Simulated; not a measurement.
Starting geometry of a relaxation: [N-methylmethanimine]+, multiplicity 2.

```xyz
8

C      1.0010    -0.1865     0.0877
N     -0.0870     0.6911     0.2541
C     -1.2911     0.2982    -0.0501
H      1.7159     0.3522    -0.5531
H      1.4911    -0.3568     1.0309
H      0.7472    -1.1132    -0.3884
H     -1.4605    -0.6655    -0.5138
H     -2.1167     0.9804     0.1326
```
Charge +1, spin multiplicity 2.

Describe the outcome of relaxing it with PBE0/def2-TZVP, unrestricted as run.

After 12 energy evaluations the energy has fallen by 20.4 kcal/mol and the intended bonds are there, in a shape that is bent, 157°. The end point (Cs): minimum.

Final distances N2–C1 1.398 Å, N2–C3 1.229 Å; angles at N2 157°.

No other multiplicity that converged ends lower. At the end point <S²> = 0.76. Bonds are judged by distance (1.2 times the sum of covalent radii, 1.32 for bridging hydrogen, 1.5 where pieces are held stiffly; atoms across a flat four-ring of two O, N, S or halogen bridges, and doubly bridged s-block atoms, are not joined).
